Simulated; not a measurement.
Es I, 99 electrons, occupied as [Rn] 5f11 7s2 (the NIST ground configuration).

Calculated with a radial shooting solver on a logarithmic mesh with Libxc functionals: scalar-relativistic Kohn-Sham, PBE, spin-polarised, spherical densities, finite nucleus; open shells are filled with parallel spins first (spin-orbit coupling, left out, can overturn this in heavy ions); Fermi nuclear charge, rms radius 5.85 fm (estimated from 0.836 A^(1/3) + 0.57 fm).

Energy parts (eV):
| part | energy |
|---|---|
| total | -919597.05 |
| kinetic | 1117479.35 |
| electron-nucleus | -2361214.05 |
| Hartree | 338834.69 |
| exchange-correlation | -14697.03 |

Orbitals (lengths in bohr, moments of r in powers of bohr; r(max) is where P^2 peaks):
orbital	occ.	eigenvalue (eV)	r(max)
1s up	1	-138987.2	0.007065
1s down	1	-138987.2	0.007065
2s up	1	-26747.83	0.04297
2s down	1	-26747.81	0.04297
2p up	3	-21602.85	0.03756
2p down	3	-21602.83	0.03756
3s up	1	-6908.407	0.1223
3s down	1	-6908.005	0.1223
3p up	3	-5503.837	0.1269
3p down	3	-5503.408	0.1269
3d up	5	-4418.717	0.1042
3d down	5	-4418.378	0.1042
4s up	1	-1832.202	0.2713
4s down	1	-1831.948	0.2713
4p up	3	-1374.677	0.2936
4p down	3	-1374.469	0.2936
4d up	5	-961.3772	0.2960
4d down	5	-961.1427	0.2961
4f up	7	-540.7884	0.2536
4f down	7	-540.4077	0.2536
5s up	1	-418.8733	0.5534
5s down	1	-417.6684	0.5530
5p up	3	-272.8559	0.6190
5p down	3	-271.3141	0.6185
5d up	5	-132.3247	0.6910
5d down	5	-130.5301	0.6901
5f up	7	-5.3307	0.8469
5f down	4	-3.6425	0.8468
6s up	1	-58.6441	1.162
6s down	1	-57.0708	1.164
6p up	3	-25.0568	1.417
6p down	3	-23.9708	1.424
7s up	1	-4.0633	3.224
7s down	1	-3.9313	3.275

The highest occupied level is 5f down at -3.643 eV. The density falls to 0.001 e/bohr^3 at r = 5.05 bohr. For comparison, the ionisation energy in NIST's Atomic Spectra Database is 6.368 eV (measured). In exact Kohn-Sham theory the highest level is minus the ionisation energy, but local and semilocal functionals leave it too shallow, through self-interaction and a potential that decays too fast; potentials with the right tail come closer. Summed over all electrons, <r^2> = 89.44 bohr^2, which gives a Langevin (diamagnetic) susceptibility term of -70.8 x 10^-6 cm^3/mol.

Run time: the run behind this took 0.36 s on one thread (processor not recorded).
